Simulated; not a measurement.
The same atomization along the group O, S, Se.

Computed with an electronic-structure code on PBE0-D4/def2-TZVP structures; ΔE is electronic, products minus reactants. CBS: MP2 limit from def2 TZ/QZ plus the TZ coupled-cluster correction, frozen cores. This one scheme is used for every species, atoms too. No spin–orbit coupling; open shells (•) take unrestricted orbitals. Spin–orbit coupling would lower the free atoms: a little for B, C, O, S; clearly for Se. For Se outer-core shells are correlated without core-valence functions, so the limit isn't a true one: a few kJ/mol of doubt a bond, and 10 to 20 or more in all where bonds break to atoms. Scalar relativity is left out up to krypton. Each species was taken in one conformer, which may not be the lowest.

(1) Order these by ΔE at CCSD(T)/CBS, lowest first. (An estimate is asked.)
A. `BOC=C` → B• + 2 C• + 5 H• + O•
B. `BSC=C` → B• + 2 C• + 5 H• + S•
C. `B[Se]C=C` → B• + 2 C• + 5 H• + Se•

Largest T1 diagnostic: 0.014, for `BSC=C`.

Results:

(1) C (+797.5 kcal/mol), B (+816.3 kcal/mol), A (+868.1 kcal/mol).

For atomizations the MP2-based limit and the directly extrapolated one differ by several kJ/mol either way, and by 10 to 25 for some Ge, Se and Sn compounds, so smaller differences from it don't rank the levels.

Wall times of runs on species here (9 atoms): PBE0-D4/def2-TZVP relaxation (3 runs), 6 to 31 s each; PBE0-D4/def2-TZVP vibrational analysis (3 runs), 33 s to 2.9 min each. They ran on 2 to 4 threads of AMD EPYC 7B13 or Arm Neoverse V2 (where recorded). Some hosts were shared with other jobs. The program was a development build.
